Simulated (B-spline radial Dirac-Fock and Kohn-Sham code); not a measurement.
## X-ray lines that fill the M3 vacancy in U

System: the U atom, [Rn] 5f3 6d1 7s2.

These are calculated numbers from a radial atomic solver; the model is a relativistic independent-particle model: LDA orbitals of the hole state, radiative multipoles to third order, Auger rates from the Coulomb interaction with a continuum orbital, Dirac-Fock energies.

| line | multipole | energy (eV) | rate (s⁻¹) | share (%) |
| --- | --- | --- | --- | --- |
| M3-M4 | E1 | 580.1 | 2.45e+11 | 0.115 |
| M3-M5 | E1 | 756.0 | 5.21e+12 | 2.45 |
| M3-N1 | E1 | 2861.1 | 3.24e+13 | 15.2 |
| M3-N2 | E2 | 3027.5 | 1.10e+11 | 0.0517 |
| M3-N3 | E2 | 3258.7 | 9.26e+10 | 0.0436 |
| M3-N4 | E1 | 3524.7 | 1.56e+13 | 7.34 |
| Mγ | E1 | 3567.2 | 1.17e+14 | 55.1 |
| M3-N6 | E2 | 3919.0 | 2.82e+11 | 0.133 |
| M3-N7 | E2 | 3929.6 | 1.68e+12 | 0.789 |
| M3-O1 | E1 | 3982.5 | 8.23e+12 | 3.87 |
| M3-O4 | E1 | 4203.8 | 3.36e+12 | 1.58 |
| M3-O5 | E1 | 4211.9 | 2.58e+13 | 12.2 |
| M3-P1 | E1 | 4260.6 | 1.71e+12 | 0.803 |
| M3-Q1 | E1 | 4310.6 | 2.42e+11 | 0.114 |
| M3-P5 | E1 | 4311.5 | 2.26e+11 | 0.106 |

The listed lines hold 99.9 % of the radiative rate. The radiative width is 0.140 eV in the length form and 0.139 eV in the velocity form; the two differ because the transition energies are not eigenvalue differences of the potential that gave the orbitals.
